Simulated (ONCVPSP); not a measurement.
## LDA (Perdew-Wang 92) ONCV dataset for chromium, scalar-relativistic all-electron reference.

Cr, optimised norm-conserving Vanderbilt (ONCV), made with ONCVPSP 4.0.1 (LDA (Perdew-Wang 92), scalar-relativistic). Core [Ne], reference 3s2 3p6 3d5 4s1. Waves: 3s+4s: rc 1.60 bohr, ncon 3, nbas 8, qcut 7.3 1/bohr, 3 projectors, debl 0.5 Ha; 3p: rc 1.05 bohr, ncon 4, nbas 7, qcut 8.2 1/bohr, 2 projectors, debl 3.8 Ha; 3d: rc 1.90 bohr, ncon 3, nbas 8, qcut 8.5 1/bohr, 1 projector. Local part: polynomial inside 1.00 bohr (lpopt 5, dvloc0 3 Ha). Core correction: Teter function, fcfact 5.5, rcfact 1.75.

All-electron outer shells of the reference configuration (LDA (PZ), scalar-relativistic, ld1.x):

```json
{"shell": "2p", "level (eV)": "-560.31", "outermost node (bohr)": "–", "outermost maximum (bohr)": "0.20"}
{"shell": "3s", "level (eV)": "-73.56", "outermost node (bohr)": "0.36", "outermost maximum (bohr)": "0.78"}
{"shell": "3p", "level (eV)": "-45.35", "outermost node (bohr)": "0.33", "outermost maximum (bohr)": "0.80"}
{"shell": "4s", "level (eV)": "-4.20", "outermost node (bohr)": "1.12", "outermost maximum (bohr)": "2.74"}
{"shell": "3d", "level (eV)": "-3.13", "outermost node (bohr)": "–", "outermost maximum (bohr)": "0.84"}
```

Task: Estimate the cutoffs (Ha) at which the residual kinetic energy of the hardest occupied pseudo-wave falls to 1 and 0.1 mHa per electron.

Result: 26 Ha and 70 Ha.

Task: What does a ghost test show?

Result: No bound ghost flagged; no localised positive-energy state flagged.

Its largest configuration-test error is +11 meV (3s2 3p6 3d4 4s1). 1 of 4 tests not solved or not reliable.

Timing: the ONCVPSP run behind this needed 2.6 s on one thread (processor not recorded).
